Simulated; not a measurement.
Effect of the nuclear size on neutral einsteinium, [Rn] 5f11 7s2. All-electron calculation, Dirac Kohn-Sham, exchange-only LDA, spin-unpolarised, spherical densities, finite nucleus; open shells are shared between the two j in proportion to 2j + 1; Fermi nuclear charge, rms radius 5.85 fm. Program: a radial shooting solver on a logarithmic mesh with Libxc functionals. The rms radius is varied about that value; shifts are against it.

| rms radius (fm) | total energy shift (eV) | density at nucleus (e/bohr^3) | 1s1/2 shift (meV) | 2s1/2 shift (meV) | 6s1/2 shift (meV) | 6p1/2 shift (meV) | 7s1/2 shift (meV) | 5f7/2 shift (meV) | 7p1/2 (empty) shift (meV) |
|---|---|---|---|---|---|---|---|---|---|
| 4.6921 | -264 | 1.294e+07 | -99600 | -18200 | -60.9 | -0.224 | -2.46 | 8.40 | 1.54 |
| 5.6574 | -45.3 | 1.141e+07 | -17100 | -3120 | -10.4 | -0.043 | -0.423 | 1.44 | 0.264 |
| 5.8505 | 0 | 1.115e+07 | 0.000 | 0.000 | 0.000 | 0.000 | 0.000 | 0.000 | 0.000 |
| 6.3068 | 109 | 1.06e+07 | 41200 | 7490 | 25.1 | 0.109 | 1.02 | -3.47 | -0.634 |
| 6.5584 | 170 | 1.032e+07 | 64300 | 11700 | 39.2 | 0.174 | 1.59 | -5.42 | -0.990 |

Slopes of the eigenvalues against <r^2> in GHz/fm^2, as finite differences over the two radii next to the reference (eigenvalue slopes, not the field-shift constants of lines): 1s1/2 1810000, 2s1/2 330000, 6s1/2 1110, 6p1/2 4.71, 7s1/2 44.8, 5f7/2 -153, 7p1/2 (empty) -27.9.

Time and hardware: 5 timed runs behind this took 0.33 to 0.41 s of wall time each (median 0.36 s), on one thread (processor not recorded).
